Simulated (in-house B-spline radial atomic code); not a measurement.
wB97X excitations of the radium ion Ra⁸⁺

Method: wB97X. Computed with a B-spline radial code for spherical atoms: linear response of the closed shell [Xe] 4f14 5d10 6s2 with the functional's adiabatic kernel; scalar-relativistic (spin-free one-electron X2C), finite nucleus, no spin-orbit coupling, no double excitations, S, P, D and F terms only; shells from n = 4 respond. Only terms of natural parity with L up to 3 were computed.

Spin-orbit coupling is strong here, so these LS terms don't match observed levels.

Command:
```bash
python run_td.py task.json out
```
Settings (radii: box in bohr, nucleus in fm):
```
Z                        88
electrons                80
configuration            [Xe] 4f14 5d10 6s2
hamiltonian              x2c
method                   wb97x
box_radius               11.59
rms_radius               5.7211
intervals                68
```

Time taken, with all properties: 7.9 s on 1 thread of Arm Neoverse N1, on a shared host.

The lowest states, in the order of their Tamm-Dancoff energies; the method's threshold (minus the highest occupied level) is 124.58 eV. Labels give the largest channel, * marks a mixed state, and oscillator strengths are full-response dipole values. Semilocal kernels can invert the small singlet-triplet splittings of Rydberg terms. Energies in eV:

```csv
state,full response,Tamm-Dancoff,oscillator strength
6s → 6p 3P,?,?,-
6s → 6p 1P,25.132,25.681,1.78
6s → 5f 3F,38.35,38.40,-
6s → 5f 1F,39.43,39.47,-
6s → 6d 3D,?,?,-
6s → 6d 1D,50.12,50.21,-
6s → 7s 3S,58.26,58.28,-
6s → 7s 1S,59.05,59.11,-
5d → 6p 3P,65.14,65.17,-
5d → 6p 3F,65.46,65.49,-
```

**Question.** Where does 6s → 6p 3P lie?

**Answer.** At 21.736 eV in full response, 21.812 eV in Tamm-Dancoff.

**Question.** Where does 6s → 6d 3D lie?

**Answer.** At 49.93 eV in full response, 49.96 eV in Tamm-Dancoff.

**Question.** How large is the singlet-triplet splitting of 6s → 6p (P terms) in Tamm-Dancoff?

**Answer.** 3.87 eV, from the unrounded values.

**Question.** What polarisabilities and dispersion coefficient does the method give?

**Answer.** Dipole 3.318 bohr³, quadrupole 4.261 bohr⁵, C6 12.94 hartree·bohr⁶ for two such species.
